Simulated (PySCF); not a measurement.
**How methods differ on the excitation energy of Fm²⁺**

Fm²⁺ [Rn] 5f12 (high-spin determinant) → Fm²⁺ [Rn] 5f11 7s1 (high-spin determinant), as a difference of total energies. All numbers are calculated (PySCF 2.14, the spin-free X2C one-electron Hamiltonian (Gaussian nucleus), in cc-pVDZ-X2C). Correlated levels: valence: [Xe] 4f14 5d10 frozen; valence and next inner shell: [Kr] 4d10 4f14 frozen. The calculations carry no spin-orbit coupling.

```tsv
method	excitation energy (eV)
UHF	1.883
LDA	4.851
PBE	4.611
PBE0	4.210
r2SCAN	4.139
MP2 (valence)	4.299
SCS-MP2 (valence)	4.168
MP2 (valence and next inner shell)	4.269
SCS-MP2 (valence and next inner shell)	4.045
```

Question: How much does correlation contribute at MP2 (valence and next inner shell)?

Answer: 4.269 − (1.883) = 2.386 eV, measured against UHF.

A first-order spin-orbit estimate (lowest level to lowest level, LS coupling) adds -0.383 eV.

The basis was made for the ground configuration and has no added diffuse functions, so the excitation energy can come out too high.

One determinant can mix LS terms or lose the atom's symmetry, so its energy needn't be that of a pure term.
